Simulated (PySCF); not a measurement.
Ranking problems on computed properties.

Each SMILES stands for a single optimised conformer of the isolated species, non-relativistic unless stated; the electronic structure was computed with PySCF and density fitting.

The conformers computed, where there is a choice (atom-mapped SMILES and torsion angles):
- `[CH3:1][C@H:2]([NH2:3])[CH2:4][SiH3:5]`: C1–C2–C4–Si5 -62°, H–N3–C2–C1 179°, H–N3–C2–C1 -62°
- `[CH3:1][CH2:2][CH2:3]/[C:4]([C:5]#[N:6])=[N:7]/[SiH3:8]`: C1–C2–C3–C4 -63°, C2–C3–C4–C5 -57°
- `[CH3:1][O:2][c:3]1[cH:4][n:5][cH:6][o:7]1`: C1–O2–C3–C4 180°
- `[CH3:1][SiH2:2][N:3]([CH3:4])[CH3:5]`: C1–Si2–N3–C4 -41°
- `[CH3:1][C@H:2]([C:3]#[N:4])[CH:5]=[O:6]`: C1–C2–C5–O6 -128°
- `[CH2:1]=[N:2][SiH:3]([O:4][CH3:5])[O:6][CH3:7]`: C1–N2–Si3–O4 -110°, N2–Si3–O4–C5 -51°, N2–Si3–O6–C7 68°
- `[CH2:1]=[CH:2][CH2:3][NH:4][CH2:5][SiH2:6][C:7]#[N:8]`: C1–C2–C3–N4 -131°, C2–C3–N4–C5 180°, C3–N4–C5–Si6 -64°, N4–C5–Si6–C7 75°
- `[CH:1]#[C:2][CH2:3]/[P:4]=[CH:5]\[F:6]`: C2–C3–P4–C5 94°
- `[OH:1][SiH:2]([OH:3])[C@H:4]1[CH2:5][CH2:6][NH:7]1`: O1–Si2–C4–C5 141°, H–O1–Si2–O3 39°, H–O3–Si2–O1 138°

The conformers of `CC#C[C@H]1CN[SiH2]N1` aren't listed.

Question: Rank by lowest triplet excitation (Tamm–Dancoff), highest first (TDA CAM-B3LYP/def2-SVPD at GFN2-xTB geometries).
A. `COc1cnco1`
B. `CCC/C(C#N)=N/[SiH3]`
C. `C[C@H](N)C[SiH3]`
D. `C[SiH2]N(C)C`

Answer: C (6.01 eV), D (5.70 eV), A (3.99 eV), B (3.20 eV).

Question: Rank by electronic spatial extent ⟨r²⟩ about the centre of nuclear charge, lowest first (CAM-B3LYP/def2-SVPD at GFN2-xTB geometries).
A. `C[SiH2]N(C)C`
B. `C[C@H](C#N)C=O`
C. `C[C@H](N)C[SiH3]`
D. `[SiH3]/N=C(\C#N)CCC`

Answer: B (598 bohr²), A (683 bohr²), C (752 bohr²), D (1439 bohr²).

Question: By how much do the two ends of that ranking differ?

Answer: By 841 bohr², between `CCC/C(C#N)=N/[SiH3]` and `C[C@H](C#N)C=O`.

Question: Rank by dipole moment, lowest first (CAM-B3LYP/def2-SVPD at GFN2-xTB geometries).
A. `[SiH2](C)N(C)C`
B. `C[C@H](C#N)C=O`
C. `C[C@H](N)C[SiH3]`
D. `COc1cnco1`
E. `CCC/C(C#N)=N/[SiH3]`

Answer: A (0.70 D), C (1.09 D), E (2.42 D), D (3.05 D), B (3.78 D).

Question: Rank by lowest singlet excitation, lowest first (TDDFT CAM-B3LYP/def2-SVPD at GFN2-xTB geometries).
A. `CCC/C(C#N)=N/[SiH3]`
B. `C[C@H](N)C[SiH3]`
C. `CC#C[C@H]1CN[SiH2]N1`
D. `C[C@H](C#N)C=O`

Answer: A (3.78 eV), D (4.28 eV), C (5.92 eV), B (6.29 eV).

Question: Give the two extremes of that set as wavelengths.

Answer: `CCC/C(C#N)=N/[SiH3]`: 328 nm; `C[C@H](N)C[SiH3]`: 197 nm.

Question: Rank by HOMO–LUMO gap, lowest first (CAM-B3LYP/def2-SVPD at GFN2-xTB geometries).
A. `CCC/C(C#N)=N/[SiH3]`
B. `C[SiH2]N(C)C`
C. `C[C@H](N)C[SiH3]`
D. `CC#C[C@H]1CN[SiH2]N1`

Answer: A (8.12 eV), B (8.88 eV), D (9.14 eV), C (9.41 eV).

Question: By how much do the two ends of that ranking differ?

Answer: By 1.29 eV, between `C[C@H](N)C[SiH3]` and `CCC/C(C#N)=N/[SiH3]`.

Question: Rank by smallest rotational constant, lowest first (GFN2-xTB).
A. `CCC/C(C#N)=N/[SiH3]`
B. `O[SiH](O)[C@H]1CCN1`
C. `COc1cnco1`
D. `C#CC/P=C\F`
E. `[SiH](OC)(N=C)OC`
F. `C([SiH2]CNCC=C)#N`
G. `CC1=C(C)N([SiH3])N=C1`

Answer: F (0.742 GHz), A (0.867 GHz), G (0.962 GHz), E (1.174 GHz), B (1.252 GHz), D (1.580 GHz), C (1.738 GHz).

Timing: 11 timed runs behind this (inputs of 10 to 18 atoms) took 19 s to 2.1 min of wall time each (median 57 s), on one thread of various Arm Neoverse and Intel Xeon processors (where recorded). Some hosts were shared with other jobs, which can slow a run.
